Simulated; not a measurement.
Values are calculated unless marked as measured or tabulated.
Excited configurations of the nobelium ion No2+: one electron is placed in a higher orbital outside [Rn] 5f13. The ground configuration is [Rn] 5f14. Code: a radial shooting solver on a logarithmic mesh with Libxc functionals. Model: scalar-relativistic Kohn-Sham, BLYP, spin-unpolarised, spherical densities, finite nucleus; Fermi nuclear charge, rms radius 5.9 fm (estimated from 0.836 A^(1/3) + 0.57 fm). Excitation = E - E(ground); binding = E(ion) - E, where the ion is the core of charge +3; n* = 3/sqrt(2 binding) in atomic units, and the quantum defect is n - n*.

\begin{tabular}{lrrrrrr}
outer orbital & excitation (eV) & binding (eV) & n* & quantum defect & eigenvalue (eV) & <r> (bohr) \\ \hline
6d & 9.470 & 19.074 & 2.534 & 3.466 & -14.605 & 2.510 \\
6f & 20.714 & 7.830 & 3.955 & 2.045 & -6.088 & 5.712 \\
7s & 6.777 & 21.767 & 2.372 & 4.628 & -18.129 & 3.027 \\
7p & 13.405 & 15.139 & 2.844 & 4.156 & -12.466 & 3.940 \\
7d & 19.277 & 9.267 & 3.635 & 3.365 & -7.671 & 5.847 \\
7f & 23.226 & 5.318 & 4.799 & 2.201 & -4.334 & 9.765 \\
\end{tabular}

The Delta-SCF ionisation energy is 28.544 eV (NIST Atomic Spectra Database: 25.8 eV, semi-empirical). Self-interaction in the functional shifts the binding energies and quantum defects, so they are the method's values and not measured ones. Spin polarisation and multiplet splitting are left out, so open shells lie too high by an amount that depends on their filling. Spin-orbit splitting is averaged out at the scalar-relativistic level.

Beside tabulated values, note that spin-unpolarised runs miss the spin-polarisation part of the exchange energy of open shells, and scalar-relativistic runs lack spin-orbit coupling.

Cost: 8 timed runs behind this needed 0.17 to 0.27 s of wall time each (median 0.18 s), on one thread (processor not recorded).
